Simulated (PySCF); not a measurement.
## BAt at r²SCAN

Level: r²SCAN. basis B cc-pVDZ, At cc-pVDZ-PP with ECP60; scalar-relativistic core potentials; PySCF 2.14.

For BAt, the state is ¹Σ⁺ (singlet), closed shell and the bond length is 2.257 Å. The harmonic wavenumber is 532 cm⁻¹ and the force constant is 1.75 mdyn/Å. The rotational constant Be is 0.3162 cm⁻¹ and the anharmonicity ωexe is 2.34 cm⁻¹. The vibration–rotation constant αe is 0.00218 cm⁻¹, the well depth De to B + At is 3.44 eV and the dissociation energy D0 is 3.41 eV. The HOMO–LUMO gap is 3.23 eV and the bond order (Mayer) is 1.53. The dipole moment (positive dipole means B(−)At(+)) is 1.31 D.

Spin–orbit coupling is left out, which matters for elements this heavy, above all for dissociation energies.
